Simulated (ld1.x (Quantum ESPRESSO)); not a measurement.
# Fr: TM pseudisation with PBE, fully relativistic reference atom.

The input file (ld1.x (Quantum ESPRESSO) 7.5):

```
&input
   title='Fr', zed=87., rel=2, dft='PBE', iswitch=3,
   config='[Rn] 6d-2 7s1 7p0', rel_dist='average',
   nld=5, rlderiv=4.40, eminld=-2.0, emaxld=5.0, deld=0.02
 /
 &inputp
   pseudotype=2, tm=.true., lloc=0,
   nlcc=.false.,
   file_pseudopw='Fr.UPF', file_wfcaegen='ae.wfc', file_wfcncgen='nc.wfc', file_beta='beta', file_chi='chi'
 /
3
7P  2  1   0.00   0.00  3.90  3.90  0.0
6D  3  2  -2.00   0.25  3.95  3.95  0.0
7S  1  0   1.00   0.00  4.05  4.05  0.0
 &test
   configts(1)='7s1 7p0'
 /
```

Command:

```bash
ld1.x < Fr.in > Fr.out
```

The program printed (shortened: banner, matrices, multipoles, cross overlaps and the repeated all-electron block are left out):

```
Program LD1 v.7.5
 classical turning point too close to mesh           7           0          -1
 classical turning point too close to mesh           7           1           1
 classical turning point too close to mesh           7           1          -2
     --------------------------- All-electron run ----------------------------

     Fr
     dirac relativistic calculation

     atomic number is 87.00
     dft =PBE   lsd =0 sic =0 latt =0  beta=0.20 tr2=1.0E-14
     Exchange-correlation= PBE
                           (   1   4   3   4   0   0   0)
     mesh =1287 r(mesh) = 100.39294 a.u. xmin = -7.00 dx = 0.01250
     1 Ry =  13.60569312 eV, c = 137.03599908

     n l j   nl                  e(Ry)          e(Ha)          e(eV)
     Spin orbit split results
     1 0 0.5 1S 1( 2.00)     -7438.9041     -3719.4521   -101211.4470
     2 0 0.5 2S 1( 2.00)     -1359.4179      -679.7090    -18495.8229
     2 1 0.5 2P 1( 2.00)     -1308.0922      -654.0461    -17797.5005
     2 1 1.5 2P 1( 4.00)     -1094.1935      -547.0968    -14887.2612
     3 0 0.5 3S 1( 2.00)      -335.2444      -167.6222     -4561.2322
     3 1 0.5 3P 1( 2.00)      -312.0323      -156.0161     -4245.4156
     3 1 1.5 3P 1( 4.00)      -263.4942      -131.7471     -3585.0209
     4 0 0.5 4S 1( 2.00)       -81.0860       -40.5430     -1103.2315
     4 1 0.5 4P 1( 2.00)       -70.8287       -35.4144      -963.6737
     4 1 1.5 4P 1( 4.00)       -58.5504       -29.2752      -796.6182
     3 2 1.5 3D 1( 4.00)      -226.1218      -113.0609     -3076.5438
     3 2 2.5 3D 1( 6.00)      -216.0126      -108.0063     -2939.0018
     5 0 0.5 5S 1( 2.00)       -16.2242        -8.1121      -220.7420
     5 1 0.5 5P 1( 2.00)       -12.4640        -6.2320      -169.5809
     5 1 1.5 5P 1( 4.00)        -9.8347        -4.9174      -133.8085
     4 2 1.5 4D 1( 4.00)       -42.0382       -21.0191      -571.9592
     4 2 2.5 4D 1( 6.00)       -39.7550       -19.8775      -540.8942
     6 0 0.5 6S 1( 2.00)        -2.0766        -1.0383       -28.2535
     5 2 1.5 5D 1( 4.00)        -4.4245        -2.2122       -60.1983
     5 2 2.5 5D 1( 6.00)        -4.0598        -2.0299       -55.2366
     4 3 2.5 4F 1( 6.00)       -18.1715        -9.0857      -247.2354
     4 3 3.5 4F 1( 8.00)       -17.6116        -8.8058      -239.6174
     6 1 0.5 6P 1( 2.00)        -1.1431        -0.5715       -15.5522
     6 1 1.5 6P 1( 4.00)        -0.8087        -0.4043       -11.0027
     7 0 0.5 7S 1( 1.00)        -0.1596        -0.0798        -2.1717
     7 1 0.5 7P 1( 0.00)        -0.0557        -0.0278        -0.7577
     7 1 1.5 7P 1( 0.00)        -0.0409        -0.0205        -0.5571
     Averaged results
     1 0     1S 1( 2.00)     -7438.9041     -3719.4521   -101211.4470
     2 0     2S 1( 2.00)     -1359.4179      -679.7090    -18495.8229
     2 1     2P 1( 6.00)     -1165.4931      -582.7465    -15857.3410
     3 0     3S 1( 2.00)      -335.2444      -167.6222     -4561.2322
     3 1     3P 1( 6.00)      -279.6735      -139.8368     -3805.1524
     4 0     4S 1( 2.00)       -81.0860       -40.5430     -1103.2315
     4 1     4P 1( 6.00)       -62.6431       -31.3216      -852.3034
     3 2     3D 1(10.00)      -220.0563      -110.0282     -2994.0186
     5 0     5S 1( 2.00)       -16.2242        -8.1121      -220.7420
     5 1     5P 1( 6.00)       -10.7112        -5.3556      -145.7326
     4 2     4D 1(10.00)       -40.6683       -20.3341      -553.3202
     6 0     6S 1( 2.00)        -2.0766        -1.0383       -28.2535
     5 2     5D 1(10.00)        -4.2057        -2.1028       -57.2213
     4 3     4F 1(14.00)       -17.8515        -8.9258      -242.8823
     6 1     6P 1( 6.00)        -0.9201        -0.4601       -12.5192
     7 0     7S 1( 1.00)        -0.1596        -0.0798        -2.1717
     7 1     7P 1( 0.00)        -0.0459        -0.0229        -0.6240

     final scf error:  7.6E-15 reached in  36 iterations

     Etot =  -48657.522676 Ry,  -24328.761338 Ha, -662019.321649 eV

     Ekin =   58061.686469 Ry,   29030.843234 Ha,  789969.488297 eV
     Encl = -124296.334163 Ry,  -62148.167082 Ha,-1691137.778936 eV
     Eh   =   18443.157762 Ry,    9221.578881 Ha,  250931.944728 eV
     Exc  =    -866.032743 Ry,    -433.016372 Ha,  -11782.975737 eV

     normalization and overlap integrals

     s(1S/1S) =  1.000000  <r> =   0.0148  <r2> =    0.0003  r(max) =   0.0090
     s(2S/2S) =  1.000000  <r> =   0.0614  <r2> =    0.0045  r(max) =   0.0528
     s(2P/2P) =  1.000000  <r> =   0.0501  <r2> =    0.0032  r(max) =   0.0386
     s(2P/2P) =  1.000000  <r> =   0.0597  <r2> =    0.0043  r(max) =   0.0466
     s(3S/3S) =  1.000000  <r> =   0.1598  <r2> =    0.0294  r(max) =   0.1491
     s(3P/3P) =  1.000000  <r> =   0.1506  <r2> =    0.0265  r(max) =   0.1383
     s(3P/3P) =  1.000000  <r> =   0.1679  <r2> =    0.0328  r(max) =   0.1548
     s(4S/4S) =  1.000000  <r> =   0.3499  <r2> =    0.1383  r(max) =   0.3317
     s(4P/4P) =  1.000000  <r> =   0.3495  <r2> =    0.1392  r(max) =   0.3276
     s(4P/4P) =  1.000000  <r> =   0.3849  <r2> =    0.1684  r(max) =   0.3621
     s(3D/3D) =  1.000000  <r> =   0.1453  <r2> =    0.0248  r(max) =   0.1205
     s(3D/3D) =  1.000000  <r> =   0.1505  <r2> =    0.0264  r(max) =   0.1236
     s(5S/5S) =  1.000000  <r> =   0.7505  <r2> =    0.6301  r(max) =   0.7023
     s(5P/5P) =  1.000000  <r> =   0.7893  <r2> =    0.7004  r(max) =   0.7291
     s(5P/5P) =  1.000000  <r> =   0.8720  <r2> =    0.8546  r(max) =   0.8058
     s(4D/4D) =  1.000000  <r> =   0.3850  <r2> =    0.1710  r(max) =   0.3531
     s(4D/4D) =  1.000000  <r> =   0.3960  <r2> =    0.1807  r(max) =   0.3621
     s(6S/6S) =  1.000000  <r> =   1.7665  <r2> =    3.5008  r(max) =   1.5826
     s(5D/5D) =  1.000000  <r> =   1.0167  <r2> =    1.1806  r(max) =   0.8906
     s(5D/5D) =  1.000000  <r> =   1.0496  <r2> =    1.2587  r(max) =   0.9246
     s(4F/4F) =  1.000000  <r> =   0.3945  <r2> =    0.1839  r(max) =   0.3116
     s(4F/4F) =  1.000000  <r> =   0.4002  <r2> =    0.1892  r(max) =   0.3156
     s(6P/6P) =  1.000000  <r> =   2.0557  <r2> =    4.7907  r(max) =   1.7711
     s(6P/6P) =  1.000000  <r> =   2.3531  <r2> =    6.3010  r(max) =   2.0069
     s(7S/7S) =  1.000000  <r> =   5.5192  <r2> =   34.7706  r(max) =   4.5795
     s(7P/7P) =  1.000000  <r> =   7.8245  <r2> =   70.4258  r(max) =   6.4179
     s(7P/7P) =  1.000000  <r> =   8.8390  <r2> =   89.5981  r(max) =   7.2724

     ------------------------ End of All-electron run ------------------------

     --------------------- Generating NC pseudopotential ---------------------

      Generating local pot.: lloc=0, matching radius rcloc =   4.0500

     Fully relativistic calculation: |psi|^2

     Wfc 7P LC norm =  0.99999236 SC norm =  0.00000739 missing  0.00000024

     Wfc 7P LC norm =  0.99999393 SC norm =  0.00000509 missing  0.00000098

      Wfc   7P  rcut= 3.893  Using Troullier-Martins method

      Wfc   7P  rcut= 3.893  Using Troullier-Martins method

      Wfc   6D  rcut= 3.991  Using Troullier-Martins method

      Wfc   6D  rcut= 3.991  Using Troullier-Martins method

     ------------------- End of pseudopotential generation -------------------

 classical turning point too close to mesh           7           0          -1
 classical turning point too close to mesh           7           1           1
 classical turning point too close to mesh           7           1          -2
     Computing logarithmic derivative in   4.38356
     Computing logarithmic derivative in   4.38356
     Computing the partial wave expansion
       no projector for channel:   0
     R is outside the sphere for l=    1 j= 0.50
     R is outside the sphere for l=    1 j= 1.50
     R is outside the sphere for l=    2 j= 1.50
     R is outside the sphere for l=    2 j= 2.50

     ---------------------- Testing the pseudopotential ----------------------

     Fr
     dirac relativistic calculation

     atomic number is 87.00   valence charge is  1.00
     dft =PBE   lsd =0 sic =0 latt =0  beta=0.20 tr2=1.0E-14
     mesh =1287 r(mesh) = 100.39294 xmin = -7.00 dx = 0.01250

     n l  j  nl             e AE (Ry)       e PS (Ry)    De AE-PS (Ry)
     1 0 0.5 7S   1( 1.00)       -0.15962       -0.15962        0.00000
     2 1 0.5 7P   1( 0.00)       -0.05569       -0.05569       -0.00000
     2 1 1.5 7P   1( 0.00)       -0.04095       -0.04095       -0.00000

     eps = 9.0E-16  iter = 14

     Etot =  -48657.522676 Ry,  -24328.761338 Ha, -662019.321649 eV
     Etotps =    -0.276712 Ry,      -0.138356 Ha,      -3.764854 eV

     Ekin =       0.090823 Ry,       0.045412 Ha,       1.235714 eV
     Encl =      -0.371723 Ry,      -0.185862 Ha,      -5.057553 eV
     Ehrt =       0.163305 Ry,       0.081652 Ha,       2.221873 eV
     Ecxc =      -0.159116 Ry,      -0.079558 Ha,      -2.164889 eV

     ---------------------- End of pseudopotential test ----------------------
```

Note: ghost states, extra bound levels that the all-electron valence spectrum of the same l lacks: p1/2 at -58.2 eV, p3/2 at -16.0 eV. A true bound ghost makes a file unfit for plane-wave use.

Generation and configuration tests took about 1.1 s on one core of a shared server CPU.

Transferability test of the new file with ld1.x, input:

```
&input
   title='Fr', zed=87., rel=2, dft='PBE', iswitch=2,
   config='[Rn] 6d-2 7s1 7p0', rel_dist='average'
 /
 &test
   file_pseudo='Fr.UPF', nconf=3,
   configts(1)='7s1 7p0',
   configts(2)='7s0.5 7p0',
   configts(3)='7s0 7p1'
 /
```

```bash
ld1.x < Fr.test.in > Fr.test.out
```

Pseudopotential blocks of its output, shortened (energy terms left out):

```
     ---------------------- Testing the pseudopotential ----------------------

     n l  j  nl             e AE (Ry)       e PS (Ry)    De AE-PS (Ry)
     1 0 0.5 7S   1( 1.00)       -0.15962       -0.15962        0.00000
     2 1 0.5 7P   1( 0.00)       -0.05569       -0.05569       -0.00000
     2 1 1.5 7P   1( 0.00)       -0.04095       -0.04095       -0.00000

     eps = 9.0E-16  iter = 14

     Etot =  -48657.522676 Ry,  -24328.761338 Ha, -662019.321649 eV
     Etotps =    -0.276712 Ry,      -0.138356 Ha,      -3.764854 eV

     ---------------------- End of pseudopotential test ----------------------

          ---------------------- Testing the pseudopotential ----------------------

     n l  j  nl             e AE (Ry)       e PS (Ry)    De AE-PS (Ry)
     1 0 0.5 7S   1( 0.50)       -0.29428       -0.28421       -0.01007  !
     2 1 0.5 7P   1( 0.00)       -0.16533       -0.16027       -0.00505  !
     2 1 1.5 7P   1( 0.00)       -0.14162       -0.13859       -0.00303

     eps = 6.1E-15  iter = 26

     Etot =  -48657.409917 Ry,  -24328.704959 Ha, -662017.787495 eV
     Etotps =    -0.165633 Ry,      -0.082816 Ha,      -2.253547 eV
     dEtot_ae =       0.112758 Ry
     dEtot_ps =       0.111079 Ry,   Delta E=       0.001679 Ry

     ---------------------- End of pseudopotential test ----------------------

          ---------------------- Testing the pseudopotential ----------------------

     n l  j  nl             e AE (Ry)       e PS (Ry)    De AE-PS (Ry)
     1 0 0.5 7S   1( 0.00)       -0.21428       -0.06428       -0.15000  !
     2 1 0.5 7P   1( 0.33)       -0.10470       -0.09955       -0.00515  !
     2 1 1.5 7P   1( 0.67)       -0.08871       -0.09005        0.00134

     eps = 6.9E-15  iter = 14

     Etot =  -48657.406026 Ry,  -24328.703013 Ha, -662017.734547 eV
     Etotps =    -0.171518 Ry,      -0.085759 Ha,      -2.333617 eV
     dEtot_ae =       0.116650 Ry
     dEtot_ps =       0.105194 Ry,   Delta E=       0.011456 Ry

     ---------------------- End of pseudopotential test ----------------------
```
